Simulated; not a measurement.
`BC([SiH3])=S` + NH₃ → `NC([SiH3])=S` + BH₃  (substitution at a C–B bond)

Program: an electronic-structure code. Geometries: PBE0-D4/def2-TZVP. ΔE: electronic, gas phase. CBS: MP2 limit from def2 TZ/QZ plus the TZ coupled-cluster correction, frozen cores. This one scheme is used for every species. Functionals use def2-TZVPP. B3LYP here is the variant with VWN-RPA as its local correlation; programs differ in this. One conformer a species, not always the lowest. Close contacts that the SMILES don't draw, and that count in the energies: S···B 2.10 Å in `BC([SiH3])=S`.

`BC([SiH3])=S`:

```xyz
9

B     0.346    1.661    0.384
C     0.193    0.272   -0.263
Si   -0.420   -1.479   -0.069
S     0.936    1.005   -1.517
H     1.275    1.855    1.113
H    -0.581    2.417    0.342
H    -0.138   -2.268   -1.292
H    -1.880   -1.404    0.191
H     0.270   -2.058    1.111
```

NH₃:

```xyz
4

N     0.176   -0.165    0.147
H     0.449   -0.096   -0.826
H    -0.773   -0.518    0.164
H     0.148    0.778    0.515
```

`NC([SiH3])=S`:

Z-matrix (Å, degrees):
```
Si
C 1 1.892
H 1 1.480 2 108.6
H 1 1.480 2 108.6 3 -121.1
H 1 1.495 2 110.0 3 119.4
S 2 1.643 1 116.2 3 60.7
N 2 1.335 1 119.7 3 -119.3
H 7 1.010 2 119.5 1 180.0
H 7 1.006 2 121.8 1 -0.0
```

BH₃:

Cartesian coordinates in Å:
```
B 0.000 0.000 0.000
H 0.457 -0.208 1.083
H -1.072 -0.437 -0.289
H 0.615 0.645 -0.793
```

```csv
level,ΔE (kJ/mol)
BLYP-D4,18.7
r2SCAN-D4,26.9
r2SCAN,26.9
PBE0,26.8
B3LYP,15.5
r2SCAN0,23.1
HF/def2-QZVPP,-15.3
SCS-MP2/def2-QZVPP,23.6
```

Q: What does CCSD(T)/CBS give? (Estimate.)

A: Computed: +31.2 kJ/mol. The listed levels differ from it by -12.5, -4.3, -4.3, -4.4, -15.7, -8.1, -46.5, -7.6 kJ/mol.

Largest T1 diagnostic among the species: 0.020.

From BLYP to BHLYP (50 % exact exchange), in def2-TZVPP and without D4, ΔE moves by −13.7 kJ/mol. Leaving LDA and LC-ωPBE aside and taking each functional with its dispersion term where it has one, the values, not all of them listed here, spread over 27.1 kJ/mol, from BHLYP-D4 to PBE-D4. At CCSD(T), def2-SVP lies −12.2 kJ/mol from the extrapolated value and def2-TZVPP −1.1 kJ/mol.

CCSD(T)/CBS has its own doubt, a few kJ/mol and more with outer-core shells, so smaller differences from it don't rank the levels.

Wall-clock times of runs on species here (4 to 9 atoms): BLYP-D4/def2-TZVPP single point (4 runs), 0.46 to 3.1 s each; PBE0-D4/def2-TZVPP single point (4 runs), 0.45 to 4.2 s each; BHLYP-D4/def2-TZVPP single point (4 runs), 0.4 to 4.5 s each; CCSD(T)/def2-QZVPP single point (2 runs), 4.6 to 10 s each; MP2/def2-QZVPP single point (2 runs), 25 to 28 s each; PBE0-D4/def2-TZVP vibrational analysis (4 runs), 3.5 s to 2.5 min each. They ran on 2 threads of AMD EPYC 7R13 or Arm Neoverse V1 (where recorded). Some hosts were shared with other jobs. The program was a development build.
